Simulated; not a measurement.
The numbers below are computed, except where a source is named.
Species: Cd+. Configuration: [Ar] 3d10 4s2 4p5.5 4d10 5s1.5 (fractional occupations, a model configuration). Code: a radial shooting solver on a logarithmic mesh with Libxc functionals. Model: scalar-relativistic Kohn-Sham, exchange-only PBE, spin-polarised, spherical densities, finite nucleus; open shells are filled with parallel spins first (spin-orbit coupling, left out, can overturn this in heavy ions); Fermi nuclear charge, rms radius 4.6087 fm.

Normalised radial functions P(r) = r R(r), r in bohr:

| r | 4p up | 4d down |
|---|---|---|
| 0.001895 | 0.0026 | 0.0000 |
| 0.002942 | 0.0057 | 0.0000 |
| 0.004605 | 0.0125 | 0.0001 |
| 0.00715 | 0.0269 | 0.0004 |
| 0.01119 | 0.0573 | 0.0014 |
| 0.01738 | 0.1146 | 0.0046 |
| 0.02698 | 0.2112 | 0.0147 |
| 0.04223 | 0.3407 | 0.0440 |
| 0.06557 | 0.4210 | 0.1153 |
| 0.1026 | 0.2745 | 0.2582 |
| 0.1594 | -0.2029 | 0.4367 |
| 0.2494 | -0.6350 | 0.4693 |
| 0.3873 | -0.2331 | 0.0975 |
| 0.6014 | 0.8065 | -0.5764 |
| 0.9412 | 1.1375 | -0.9604 |
| 1.461 | 0.5620 | -0.7445 |
| 2.287 | 0.1076 | -0.3324 |
| 3.552 | 0.0066 | -0.0839 |
| 5.559 | 0.0001 | -0.0087 |
| 8.632 | 0.0000 | -0.0002 |

4p up: eigenvalue -77.939 eV, 2 radial nodes at r = 0.136, 0.430 bohr, <r> = 0.955 bohr, 90 % of the charge inside 1.41 bohr. 4d down: eigenvalue -21.489 eV, 1 radial node at r = 0.415 bohr, <r> = 1.25 bohr, 90 % of the charge inside 1.97 bohr.

The calculation behind this needed 0.21 s on one thread (processor not recorded).
